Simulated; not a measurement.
Results of a calculation; reference values are marked as such.
Excited configurations of the radon ion Rn+: one electron is placed in a higher orbital outside [Hg] 6p4. The ground configuration is [Hg] 6p5. Code: a radial shooting solver on a logarithmic mesh with Libxc functionals. Model: scalar-relativistic Kohn-Sham, LDA (Slater exchange, Perdew-Wang correlation), spin-polarised, spherical densities, finite nucleus; open shells are filled with parallel spins first (spin-orbit coupling, left out, can overturn this in heavy ions); Fermi nuclear charge, rms radius 5.6915 fm. Excitation = E - E(ground); binding = E(ion) - E, where the ion is the core of charge +2; n* = 2/sqrt(2 binding) in atomic units, and the quantum defect is n - n*.

outer orbital  excitation (eV)  binding (eV)     n*  quantum defect  eigenvalue (eV)  <r> (bohr)
5f                      15.853         4.289  3.562           1.438           -2.580       5.938
6d                      11.778         8.364  2.551           3.449           -5.705       3.899
6f                      17.065         3.077  4.206           1.794           -2.245       10.70
7s                      10.260         9.882  2.347           4.653           -7.718       4.482
7p                      13.179         6.963  2.796           4.204           -5.399       5.783
7d                      15.914         4.228  3.588           3.412           -3.262       8.788
7f                      18.036         2.106  5.083           1.917           -1.637       17.31

The Delta-SCF ionisation energy is 20.142 eV (NIST Atomic Spectra Database: 19.0 eV, theoretical). Self-interaction in the functional shifts the binding energies and quantum defects, so they are the method's values and not measured ones. Open shells are spherical and high-spin; term and fine-structure splittings are not resolved. Spin-orbit splitting is averaged out at the scalar-relativistic level.

Timing: 9 timed runs behind this took 0.39 to 0.46 s of wall time each (median 0.41 s), on one thread (processor not recorded).
